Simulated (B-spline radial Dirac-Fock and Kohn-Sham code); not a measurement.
Bk⁴⁺: photoemission with 259 eV photons

System: berkelium as Bk⁴⁺ in the configuration 1s2 2s2 2p6 3s2 3p6 3d10 4s2 4p6 4d10 4f14 5s2 5p6 5d10 5f7 6s2 6p6.

The run's input, task.json:

```json
{"items": [{
  "Z": 97,
  "q": 4,
  "cfg": [[1, 0, 2], [2, 0, 2], [2, 1, 6], [3, 0, 2], [3, 1, 6], [3, 2, 10], [4, 0, 2], [4, 1, 6], [4, 2, 10], [4, 3, 14], [5, 0, 2], [5, 1, 6], [5, 2, 10], [5, 3, 7], [6, 0, 2], [6, 1, 6]],
  "A": 247,
  "rrms": 5.8153,
  "do": ["binding", "quiet", "photo", "scan"],
  "hv": [21.22, 60, 200, 259.0, 400, 800, 1486.9, 2480.0, 3490.0, 3680.0, 6000, 11100.0, 23500.0, 30000, 41400.0, 189000.0]
}]}
```

Run with: `python xray_run.py task.json out`

These are calculated numbers from a radial atomic solver; the model is independent-particle photoionisation in a Dirac-Hartree-Slater potential with a Latter tail, all multipoles, thresholds from Dirac-Fock ΔSCF. The asymmetry parameter β is from the dipole term alone. Kinetic energies are from the vacuum level. Open shells are spread statistically over j, without multiplet splitting.

```tsv
subshell	electrons	binding (eV)	kinetic (eV)	σ (kb)	β
5d3/2	4	188.0	70.99	172	1.22
5d5/2	6	176.2	82.80	208	0.48
5f5/2	3	53.80	205.2	26.2	-0.94
5f7/2	4	52.16	206.8	41.6	-1.00
6s	2	107.1	151.9	27.1	0.38
6p1/2	2	80.93	178.1	30.5	0.42
6p3/2	4	66.31	192.7	70.9	-0.19
```

Branching ratios of the spin-orbit partners (statistical value in brackets): 5d 1.21 (1.50), 5f 1.59 (1.33), 6p 2.32 (2.00).
